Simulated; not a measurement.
A set of 12 reactions (substitution), with CCSD(T)/CBS values in kJ/mol:

```csv
reaction,ΔE
`[AlH2][CH2][SiH2][SiH3]` + `CNP` → `CN(P)[CH2][AlH2]` + `[SiH3][SiH3]`,109.0
`C/C=C\[SiH2]Cl` + `[AlH2][SH]` → `C/C=C\[S][AlH2]` + `[SiH3]Cl`,51.7
`Cl[SiH2][CH2][GeH3]` + `[SiH3]S` → `[SiH3]SC[SiH2]Cl` + GeH₄,56.4
`CC(N)CO` + `C[NH][SnH2][OH]` → `C[N](C)[SnH2][OH]` + `NCCO`,46.3
`[BH2][GaH][CH2]CCl` + H–F → `[BH2][GaH][CH2]CF` + HCl,24.5
`[Cl][GaH][CH2][GeH3]` + CH₃OH → `CO[CH2][GeH3]` + `[Cl][GaH2]`,104.6
`C=[C]([SiH3])[GaH2]` + H₂S → `C=C([SiH3])S` + `[GaH3]`,50.2
`O=C/C=C(\O)c1ccccc1` + CH₃OH → `CO/C(O)=C/C=O` + `c1ccccc1`,46.7
`CCCCC(C)Cl` + `OCF` → `CC(Cl)OCF` + `CCCC`,24.7
`C[As]([SiH3])C(C)(C)C` + `CC(C)N` → `CC(C)NC(C)(C)C` + `C[AsH][SiH3]`,40.9
`N#[C][SnH]([Cl])[Cl]` + `CNCF` → `CN(C#N)CF` + `[Cl][SnH2][Cl]`,59.7
`C[SiH](Cl)[SiH2]F` + `C=NC(=N)O` → `C=N/C(O)=N\C` + `F[SiH2][SiH2]Cl`,79.9
```

Program: an electronic-structure code. Geometries: PBE0-D4/def2-TZVP. ΔE: electronic, gas phase. CBS: MP2 limit from def2 TZ/QZ plus the TZ coupled-cluster correction, frozen cores. This one scheme is used for every species. Double bonds are as drawn, so ΔE can hold a change between cis and trans. DFT in def2-TZVPP. def2 core potentials past Kr. For As, Ga, Ge, Sn outer-core shells are correlated without core-valence functions, which leaves a few kJ/mol of doubt a bond. Scalar relativity is left out up to krypton. One conformer a species, not always the lowest. Close contacts that the SMILES don't draw, and that count in the energies: Cl···Ga 2.80 Å in `[BH2][GaH][CH2]CCl`.

Give the mean, mean absolute and largest difference (level minus CCSD(T)/CBS, kJ/mol) for: PBE-D4, r2SCAN-D4, PBE0-D4, ωB97X-V, ωB97M-V, B2PLYP, MP2/def2-TZVPP, CCSD/def2-TZVPP, CCSD(T)/def2-TZVPP, MP2/def2-QZVPP, SCS-MP2/def2-QZVPP, HF/CBS(def2), MP2/CBS(def2), CCSD/CBS(def2). (Best estimate.)

The program gave:
| level | mean | mean absolute | largest |
| --- | --- | --- | --- |
| PBE-D4 | -7.1 | 8.7 | -24.9 |
| r2SCAN-D4 | -6.4 | 8.0 | -21.1 |
| PBE0-D4 | -5.3 | 6.8 | -23.6 |
| ωB97X-V | -7.8 | 7.9 | -16.4 |
| ωB97M-V | -5.3 | 6.4 | -12.5 |
| B2PLYP | -5.4 | 6.1 | -13.6 |
| MP2/def2-TZVPP | 1.8 | 3.4 | 7.5 |
| CCSD/def2-TZVPP | -2.6 | 4.6 | -11.1 |
| CCSD(T)/def2-TZVPP | -2.0 | 2.7 | -7.6 |
| MP2/def2-QZVPP | 2.8 | 4.2 | 8.7 |
| SCS-MP2/def2-QZVPP | -1.0 | 1.8 | -4.1 |
| HF/CBS(def2) | -10.6 | 15.1 | -42.2 |
| MP2/CBS(def2) | 3.7 | 5.1 | 10.7 |
| CCSD/CBS(def2) | -0.7 | 2.4 | -9.1 |

The largest T1 diagnostic in the set is 0.016, for `O=C/C=C(\O)c1ccccc1` (customary mark 0.02).

CCSD(T)/CBS is a level of theory with its own doubt, and the functionals carry their triple-zeta basis error, so these figures describe this set and don't rank the functionals.

Wall times of runs on species here (2 to 25 atoms): PBE-D4/def2-TZVPP single point (47 runs), 0.2 to 8 s each on 2 to 6 threads, plus one NVIDIA H100 GPU for 5 of the runs; B97M-V/def2-TZVPP single point (41 runs), 0.45 to 18 s each on 2 to 6 threads, plus one NVIDIA H100 GPU for 4 of the runs; CCSD(T)/def2-QZVPP single point (11 runs), 0.75 to 87 s each on 2 to 4 threads, plus one NVIDIA H100 GPU for 2 of the runs; PBE0-D4/def2-TZVP vibrational analysis (36 runs), 1.2 s to 5 min each on 2 to 4 threads. They ran on various AMD EPYC, Arm Neoverse and Intel Xeon processors (where recorded). Some hosts and some GPUs were shared, so the times are rough. The program was a development build.
